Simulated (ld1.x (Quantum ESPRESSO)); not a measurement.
Pseudopotential generation for Cr (Z = 24): ultrasoft, PBE, scalar-relativistic.

```
Element                 : chromium
Generator               : ld1.x (Quantum ESPRESSO) 7.5
Type                    : ultrasoft
Functional              : PBE
Relativity              : scalar-relativistic
Frozen core             : [Ar]
Valence charge          : 6
Reference configuration : 3d5 4s1 4p0
Partial waves           : 4s (bound): rcut 2.40, rcutus 3.10 bohr; 4s channel at 0.15 Ry: rcut 2.40, rcutus 3.10 bohr; 4p (bound, empty): rcut 2.95, rcutus 3.75 bohr; 4p channel at 3.25 Ry: rcut 2.95, rcutus 3.75 bohr; 3d (bound): rcut 2.05, rcutus 2.30 bohr; 3d channel at 0.65 Ry: rcut 2.05, rcutus 2.30 bohr
Local potential         : all-electron potential smoothed inside 3.05 bohr (lloc = -1)
Core correction         : a·sin(br)/r model core, default radius (core density twice the valence density)
Augmentation charge     : built from norm-conserving waves at rcut, not smoothed further
```

All-electron outer shells of the reference configuration (PBE, scalar-relativistic, ld1.x):

| shell | level (eV) | outermost node (bohr) | outermost maximum (bohr) |
| --- | --- | --- | --- |
| 3s | -73.99 | 0.36 | 0.78 |
| 3p | -45.44 | 0.33 | 0.80 |
| 4s | -4.01 | 1.12 | 2.74 |
| 3d | -2.91 | – | 0.84 |
| 4p | -0.99 | 1.25 | 3.94 |

Question: Does the generator finish with these settings?

Answer: Yes, a potential is produced and its reference levels are reproduced.

Question: Is the overlap operator S = 1 + Σ q|β⟩⟨β| positive definite (Bessel basis up to 400 Ry)?

Answer: Yes: its lowest eigenvalue is 0.28 (p channel).

Its largest configuration-test error is -13 meV (3d5 4s0 4p0). Test run stopped at test 2 of 7 (negative rho).

A Bessel basis up to 400 Ry misses an occupied level by 0.19 Ry, so cutoffs and ghosts were not judged.

The calculation behind this took 1.3 s of wall time on one thread (processor not recorded).
